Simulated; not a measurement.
A geometry relaxed with B3LYP-D3(BJ)/def2-TZVPD, charge -1, multiplicity 3:

```xyz
8

Al     2.4799     0.0985     0.0884
Al     0.4246    -1.0133    -0.7870
Si    -1.8894    -0.1637    -0.3819
H      3.9678    -0.4686    -0.1866
H      2.5248     1.4459     0.9837
H     -2.0489     1.0777     0.4529
H     -2.6568     0.1703    -1.6321
H     -2.8022    -1.1469     0.2992
```

Problem. Write the SMILES and the bond lengths and angles.

Solution. `[AlH2][Al-][SiH3]`
Bonds (Å): Al1–Al2 2.495, Al1–H4 1.616, Al1–H5 1.618, Al2–Si3 2.498, Si3–H6 1.505, Si3–H7 1.505, Si3–H8 1.505. Angles (°): Al2–Al1–H4 122.8, Al2–Al1–H5 126.0, H4–Al1–H5 111.1, Al1–Al2–Si3 123.7, Al2–Si3–H6 118.0, Al2–Si3–H7 114.4, Al2–Si3–H8 114.4, H6–Si3–H7 102.9, H6–Si3–H8 102.9, H7–Si3–H8 102.2.
